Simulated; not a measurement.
Consider the ligand exchange at the Sn–C bond: `C#[C][Sn]([Cl])([Cl])[Cl]` + `CC(C)(C)N` → `CC(C)(C)[NH][Sn]([Cl])([Cl])[Cl]` + `C#C`.

Isolated molecules relaxed with PBE0-D4/def2-TZVP; ΔE leaves out vibrations. CCSD(T)/CBS is the MP2 limit (def2-TZVPP, def2-QZVPP) plus CCSD(T) − MP2 in def2-TZVPP, frozen cores. This one scheme is used for every species. Functionals use def2-TZVPP. HSE06 is defined as in plane-wave codes. Elements past krypton have def2 core potentials. For Sn outer-core shells are correlated without core-valence functions, which leaves a few kJ/mol of doubt a bond. One conformer a species, not always the lowest.

```tsv
level	ΔE (kJ/mol)	difference from CCSD(T)/CBS
revPBE-D4	-9.3	-0.5
BLYP-D4	-14.2	-5.4
r2SCAN-D4	-7.1	1.7
PBE	2.9	11.7
PBE0	6.5	15.3
r2SCANh	-1.1	7.7
HSE06	6.5	15.3
HF/def2-SVP	14.7	23.5
CCSD/def2-SVP	-5.6	3.2
MP2/CBS(def2)	-11.3	-2.5
CCSD(T)/CBS	-8.8	0
```

Largest T1 diagnostic among the species: 0.013.

Leaving LDA and LC-ωPBE aside and taking each functional with its dispersion term where it has one, the values, not all of them listed here, spread over 16.3 kJ/mol, from BLYP-D4 to B2PLYP. LDA lies −14.9 kJ/mol from PBE without D4. From PBE to PBE0 (25 % exact exchange), in def2-TZVPP and without D4, ΔE moves by +3.6 kJ/mol.

CCSD(T)/CBS has its own doubt, a few kJ/mol and more with outer-core shells, so smaller differences from it don't rank the levels.

Wall-clock times of runs on species here (4 to 19 atoms): revPBE-D4/def2-TZVPP single point (4 runs), 0.3 to 3.2 s each on 2 to 6 threads, plus one NVIDIA H100 GPU for one of the runs; PBE0-D4/def2-TZVP vibrational analysis (3 runs), 6 s to 5.1 min each on 2 to 4 threads. The processor wasn't recorded. Some GPUs were shared, so the times are rough. The program was a development build.
